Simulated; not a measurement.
`O[SiH](Cl)CCl` and `O[SiH](F)CCl` differ in one atom or group.

PBE0-D4/def2-TZVP geometries, multiplicity 1. Each molecule was computed in one conformer, which needn't be the lowest.

```json
{"property": "HOMO energy (PBE/def2-TZVPP) / eV", "`O[SiH](Cl)CCl`": "-7.02"}
{"property": "HOMO energy (PBE0/def2-TZVPP) / eV", "`O[SiH](Cl)CCl`": "-8.39"}
{"property": "HOMO energy (B3LYP/def2-TZVPP) / eV", "`O[SiH](Cl)CCl`": "-8.16"}
{"property": "HOMO–LUMO gap (B3LYP/def2-TZVPP) / eV", "`O[SiH](Cl)CCl`": "7.74"}
{"property": "size of the dipole moment (B3LYP/def2-TZVPP) / D", "`O[SiH](Cl)CCl`": "1.58"}
{"property": "HOMO–LUMO gap (ωB97M-V/def2-TZVPP) / eV", "`O[SiH](Cl)CCl`": "12.39"}
```

(1) What does the change do to each property? (An estimate is asked.)

Results:

(1) Computed: 
```tsv
property	`O[SiH](F)CCl`	shift
HOMO energy (PBE/def2-TZVPP) / eV	-7.04	-0.02
HOMO energy (PBE0/def2-TZVPP) / eV	-8.43	-0.04
HOMO energy (B3LYP/def2-TZVPP) / eV	-8.20	-0.04
HOMO–LUMO gap (B3LYP/def2-TZVPP) / eV	7.81	0.07
size of the dipole moment (B3LYP/def2-TZVPP) / D	1.72	0.14
HOMO–LUMO gap (ωB97M-V/def2-TZVPP) / eV	12.51	0.12
```

Dipoles are sizes alone; their direction can turn.

B3LYP here is the variant with VWN-RPA as its local correlation; programs differ in this.

Positive LUMOs are unbound, so they and the gaps depend on the basis.

Wall-clock times of runs on species here (9 atoms): PBE0-D4/def2-TZVPP single point (2 runs), 2.6 to 6 s each; B97M-V/def2-TZVPP single point, 8 s; wB97M-V/def2-TZVPP single point (2 runs), 9 to 19 s each; PBE0-D4/def2-TZVP relaxation (2 runs), 29 to 55 s each; PBE0-D4/def2-TZVP vibrational analysis, 2 min. They ran on 4 threads of Arm Neoverse N1 or Arm Neoverse V1 (where recorded). Some hosts were shared, and the program was a development build.
